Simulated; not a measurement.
## Nudged elastic band run: CH$_{6}$Cl$_{2}$OSi

The input (input.yaml):

```yaml
crystal:
  periodic: [false, false, false]
  atoms:
    - { symbol: Si, position_ang: [-1.404733, 1.099147, 1.21841] }
    - { symbol: O, position_ang: [-0.402746, -0.196007, 1.49064] }
    - { symbol: Cl, position_ang: [-2.657963, 0.759166, -0.414825] }
    - { symbol: Cl, position_ang: [-0.312236, 2.828711, 0.808773] }
    - { symbol: H, position_ang: [-2.211194, 1.292307, 2.438677] }
    - { symbol: H, position_ang: [0.868156, -1.872504, -0.693699] }
    - { symbol: C, position_ang: [1.355182, -1.062824, -1.259522] }
    - { symbol: H, position_ang: [0.190724, -0.459175, 0.770417] }
    - { symbol: H, position_ang: [0.619766, -0.57965, -1.918734] }
    - { symbol: H, position_ang: [1.788927, -0.314974, -0.576661] }
    - { symbol: H, position_ang: [2.16622, -1.494299, -1.863377] }
basis:
  gaussian: { orbitals: cc-pVDZ }
hamiltonian:
  xc: b3lyp
neb:
  order_check: false
  images: 7
  f_tol: 0.05
  max_iterations: 57
  final_atoms:
    - { symbol: Si, position_ang: [-0.93084142, 0.77224715, -0.14911806] }
    - { symbol: O, position_ang: [0.69609956, -1.31748085, 1.70171536] }
    - { symbol: Cl, position_ang: [-2.17819027, 2.08676239, -1.21131253] }
    - { symbol: Cl, position_ang: [0.20151162, 1.94887661, 1.18933882] }
    - { symbol: H, position_ang: [-1.81872568, -0.09471797, 0.65880564] }
    - { symbol: H, position_ang: [1.41349991, -1.96645507, 1.74047591] }
    - { symbol: C, position_ang: [0.21657331, -0.09261068, -1.34019556] }
    - { symbol: H, position_ang: [1.07603223, -0.52719234, 2.11787399] }
    - { symbol: H, position_ang: [-0.36402565, -0.71104664, -2.04258878] }
    - { symbol: H, position_ang: [0.80374048, 0.63943295, -1.91282436] }
    - { symbol: H, position_ang: [0.88442893, -0.73791755, -0.75207144] }
  initial_path:
    images:
      - { positions_ang: [[-1.404733, 1.099147, 1.21841], [-0.402746, -0.196007, 1.49064], [-2.657963, 0.759166, -0.414825], [-0.312236, 2.828711, 0.808773], [-2.211194, 1.292307, 2.438677], [0.868156, -1.872504, -0.693699], [1.355182, -1.062824, -1.259522], [0.190724, -0.459175, 0.770417], [0.619766, -0.57965, -1.918734], [1.788927, -0.314974, -0.576661], [2.16622, -1.494299, -1.863377]] }
      - { positions_ang: [[-1.25415772, 0.96831484, 0.99950798], [-0.21817747, -0.31422721, 1.50351106], [-2.46473085, 0.91440827, -0.6239953], [-0.19995899, 2.67639067, 0.87121918], [-2.13584242, 0.96722551, 2.09599811], [0.82255611, -1.60207802, -0.43965813], [1.13842642, -0.92292669, -1.20308081], [0.38802368, -0.42129167, 1.11528565], [0.40602659, -0.70233643, -1.84174688], [1.55057061, -0.15425926, -0.84340675], [1.96736703, -1.40932201, -1.63353511]] }
      - { positions_ang: [[-1.10358244, 0.83748268, 0.78060597], [-0.03360893, -0.43244743, 1.51638213], [-2.27149869, 1.06965054, -0.8331656], [-0.08768199, 2.52407033, 0.93366537], [-2.06049084, 0.64214402, 1.75331921], [0.77695623, -1.33165204, -0.18561726], [0.92167083, -0.78302937, -1.14663963], [0.58532337, -0.38340833, 1.46015429], [0.19228718, -0.82502285, -1.76475976], [1.31221422, 0.00645548, -1.1101525], [1.76851406, -1.32434502, -1.40369323]] }
      - { positions_ang: [[-0.95300716, 0.70665051, 0.56170395], [0.1509596, -0.55066764, 1.52925319], [-2.07826654, 1.2248928, -1.04233589], [0.02459502, 2.37175, 0.99611155], [-1.98513925, 0.31706253, 1.41064032], [0.73135634, -1.06122606, 0.06842362], [0.70491525, -0.64313206, -1.09019844], [0.78262305, -0.345525, 1.80502294], [-0.02145223, -0.94770928, -1.68777264], [1.07385783, 0.16717021, -1.37689825], [1.56966109, -1.23936803, -1.17385134]] }
      - { positions_ang: [[-0.80243188, 0.57581835, 0.34280193], [0.33552813, -0.66888786, 1.54212426], [-1.88503439, 1.38013507, -1.25150619], [0.13687203, 2.21942966, 1.05855774], [-1.90978767, -0.00801896, 1.06796143], [0.68575645, -0.79080008, 0.32246449], [0.48815967, -0.50323474, -1.03375726], [0.97992273, -0.30764166, 2.14989158], [-0.23519164, -1.0703957, -1.61078552], [0.83550144, 0.32788495, -1.643644], [1.37080812, -1.15439104, -0.94400945]] }
      - { positions_ang: [[-0.83453426, 0.62492555, 0.21982194], [0.42567099, -0.83103611, 1.58202203], [-1.95832336, 1.5567919, -1.24145778], [0.15303192, 2.1517914, 1.09125301], [-1.88702217, -0.02969371, 0.96567248], [0.86769232, -1.08471383, 0.67696734], [0.42026308, -0.40057872, -1.11036683], [1.00395011, -0.36252933, 2.14188718], [-0.26740014, -0.98055844, -1.71873634], [0.8275612, 0.40577195, -1.71093909], [1.24921332, -1.05027267, -0.89602495]] }
      - { positions_ang: [[-0.86663665, 0.67403275, 0.09684194], [0.51581385, -0.99318436, 1.62191981], [-2.03161233, 1.73344873, -1.23140936], [0.16919182, 2.08415314, 1.12394828], [-1.86425668, -0.05136846, 0.86338353], [1.04962818, -1.37862757, 1.0314702], [0.35236649, -0.29792271, -1.18697641], [1.02797748, -0.417417, 2.13388278], [-0.29960864, -0.89072117, -1.82668715], [0.81962096, 0.48365895, -1.77823418], [1.12761852, -0.9461543, -0.84804045]] }
      - { positions_ang: [[-0.89873903, 0.72313995, -0.02613806], [0.6059567, -1.1553326, 1.66181758], [-2.1049013, 1.91010556, -1.22136095], [0.18535172, 2.01651488, 1.15664355], [-1.84149118, -0.07304322, 0.76109459], [1.23156404, -1.67254132, 1.38597306], [0.2844699, -0.19526669, -1.26358598], [1.05200485, -0.47230467, 2.12587839], [-0.33181715, -0.80088391, -1.93463796], [0.81168072, 0.56154595, -1.84552927], [1.00602373, -0.84203593, -0.80005594]] }
      - { positions_ang: [[-0.93084142, 0.77224715, -0.14911806], [0.69609956, -1.31748085, 1.70171536], [-2.17819027, 2.08676239, -1.21131253], [0.20151162, 1.94887661, 1.18933882], [-1.81872568, -0.09471797, 0.65880564], [1.41349991, -1.96645507, 1.74047591], [0.21657331, -0.09261068, -1.34019556], [1.07603223, -0.52719234, 2.11787399], [-0.36402565, -0.71104664, -2.04258878], [0.80374048, 0.63943295, -1.91282436], [0.88442893, -0.73791755, -0.75207144]] }
```

Run as:

```bash
$ dft run input.yaml --threads 2 --pin off --max-ram 3072MiB --backend cpu --events-out ev --progress --plain --runs-dir out
```

Output, in part (warnings, iteration lines, the closing report on the highest movable image, with atoms numbered from 0):

```
NEB end point (image 0): max|allowed force component| = 8.070e-3 eV/Å (the criterion of neb.relax_end_points is 1.000e-2)
NEB end point (image 8): max|allowed force component| = 2.691e-2 eV/Å (the criterion of neb.relax_end_points is 1.000e-2)
NEB iter   1: max|band force component| = 7.003e1 eV/Å  barrier→ = 11.2691 eV  barrier← = 10.3686 eV  Δτ_max = 0.2000 Å  (228 SCF iters)
NEB iter   2: max|band force component| = 1.046e1 eV/Å  barrier→ = 3.2167 eV  barrier← = 2.3163 eV  Δτ_max = 0.2000 Å  (200 SCF iters)
NEB iter   3: max|band force component| = 6.266e0 eV/Å  barrier→ = 3.3441 eV  barrier← = 2.4436 eV  Δτ_max = 0.2000 Å  (196 SCF iters)
NEB iter   4: max|band force component| = 5.085e0 eV/Å  barrier→ = 3.1320 eV  barrier← = 2.2316 eV  Δτ_max = 0.1993 Å  (195 SCF iters)
NEB iter   5: max|band force component| = 4.210e0 eV/Å  barrier→ = 3.4981 eV  barrier← = 2.5977 eV  Δτ_max = 0.1406 Å  (192 SCF iters)
NEB iter   6: max|band force component| = 2.564e0 eV/Å  barrier→ = 3.4773 eV  barrier← = 2.5769 eV  Δτ_max = 0.1517 Å  (189 SCF iters)
NEB iter   7: max|band force component| = 1.069e0 eV/Å  barrier→ = 3.4165 eV  barrier← = 2.5161 eV  Δτ_max = 0.1951 Å  (191 SCF iters)
NEB iter   8: max|band force component| = 9.174e-1 eV/Å  barrier→ = 3.3556 eV  barrier← = 2.4552 eV  Δτ_max = 0.2000 Å  (192 SCF iters)
NEB iter   9: max|band force component| = 1.532e0 eV/Å  barrier→ = 3.1534 eV  barrier← = 2.2530 eV  Δτ_max = 0.1015 Å  (191 SCF iters)
NEB iter  10: max|band force component| = 1.794e0 eV/Å  barrier→ = 3.0365 eV  barrier← = 2.1360 eV  Δτ_max = 0.0501 Å  (184 SCF iters)
NEB iter  11: max|band force component| = 1.230e0 eV/Å  barrier→ = 2.9054 eV  barrier← = 2.0050 eV  Δτ_max = 0.0499 Å  (182 SCF iters)
NEB iter  12: max|band force component| = 6.526e-1 eV/Å  barrier→ = 2.8103 eV  barrier← = 1.9099 eV  CI = image 5  Δτ_max = 0.0989 Å  (177 SCF iters)
NEB iter  13: max|band force component| = 8.602e-1 eV/Å  barrier→ = 2.9947 eV  barrier← = 2.0943 eV  CI = image 5  Δτ_max = 0.1000 Å  (187 SCF iters)
NEB iter  14: max|band force component| = 4.817e-1 eV/Å  barrier→ = 3.0774 eV  barrier← = 2.1770 eV  CI = image 5  Δτ_max = 0.0616 Å  (185 SCF iters)
NEB iter  15: max|band force component| = 2.589e-1 eV/Å  barrier→ = 3.0584 eV  barrier← = 2.1580 eV  CI = image 5  Δτ_max = 0.0870 Å  (178 SCF iters)
NEB iter  16: max|band force component| = 1.804e-1 eV/Å  barrier→ = 3.0535 eV  barrier← = 2.1531 eV  CI = image 5  Δτ_max = 0.0782 Å  (182 SCF iters)
NEB iter  17: max|band force component| = 1.125e-1 eV/Å  barrier→ = 3.0497 eV  barrier← = 2.1493 eV  CI = image 5  Δτ_max = 0.0410 Å  (184 SCF iters)
NEB iter  18: max|band force component| = 5.420e-2 eV/Å  barrier→ = 3.0486 eV  barrier← = 2.1482 eV  CI = image 5  Δτ_max = 0.0256 Å  (180 SCF iters)
NEB iter  19: max|band force component| = 4.337e-2 eV/Å  barrier→ = 3.0482 eV  barrier← = 2.1477 eV  CI = image 5  Δτ_max = 0.0000 Å  (353 SCF iters)
Total energy: -36107.35516170 eV, -1326.9208277480 hartree
Atom 0 at    -0.758028     0.481727     0.448841 Å, force     0.003647    -0.019142     0.019355 eV/Å
Atom 1 at     0.221777    -0.825297     1.387054 Å, force     0.004791     0.022353     0.002483 eV/Å
Atom 2 at    -1.957086     1.150536    -1.213354 Å, force    -0.013280     0.003793     0.006099 eV/Å
Atom 3 at     0.364106     2.174143     1.004879 Å, force     0.003482     0.003400     0.004781 eV/Å
Atom 4 at    -1.923727     0.315803     1.356653 Å, force     0.004437     0.002466    -0.026716 eV/Å
Atom 5 at     0.672569    -0.739420     0.219907 Å, force     0.006975     0.005424     0.040111 eV/Å
Atom 6 at     0.553180    -0.454194    -1.084732 Å, force     0.000736     0.004422    -0.041227 eV/Å
Atom 7 at     0.674786    -0.537741     2.199660 Å, force     0.000697    -0.011927    -0.000178 eV/Å
Atom 8 at    -0.144911    -1.053667    -1.682446 Å, force     0.003983     0.009594    -0.014743 eV/Å
Atom 9 at     0.778929     0.497377    -1.580267 Å, force    -0.015291     0.000312    -0.007205 eV/Å
Atom 10 at     1.518507    -1.009369    -1.056095 Å, force    -0.000177    -0.020696     0.017241 eV/Å
Dipole moment:     0.510672    -0.491827     0.208576 e Å
```

The forces met the threshold. Neighbouring images differ by up to 1.9 eV, so the band resolves the path poorly. A vibrational analysis at the climbing image gives 2 clearly imaginary modes (1293i, 45i cm⁻¹): a point of higher order, so a lower path passes nearby. The orbitals stay closed-shell, which can raise the energy where a bond breaks towards radicals; this wasn't checked here.

Final band (atoms are numbered from 1 in the order of the input):

| image | path coordinate (Å) | energy (kJ/mol) | Si1–O2 (Å) | H6–C7 (Å) | Si1–C7 (Å) |
| --- | --- | --- | --- | --- | --- |
| 0 | 0.00 | 0.0 | 1.66 | 1.10 | 4.29 |
| 1 | 1.11 | 1.1 | 1.66 | 1.10 | 4.36 |
| 2 | 2.23 | 4.4 | 1.66 | 1.10 | 4.20 |
| 3 | 3.35 | 19.9 | 1.67 | 1.10 | 3.70 |
| 4 | 4.46 | 107.9 | 1.70 | 1.10 | 3.01 |
| 5 | 5.58 | 294.1 | 1.88 | 1.34 | 2.22 |
| 6 | 6.60 | 137.0 | 2.33 | 2.11 | 1.93 |
| 7 | 7.63 | 93.1 | 2.86 | 2.96 | 1.88 |
| 8 | 8.66 | 86.9 | 3.23 | 3.80 | 1.87 |

Run time: 6.7 min on 2 threads of Intel(R) Xeon(R) Platinum 8488C (Sapphire Rapids), with other jobs on the host, peak memory 0.31 GiB.
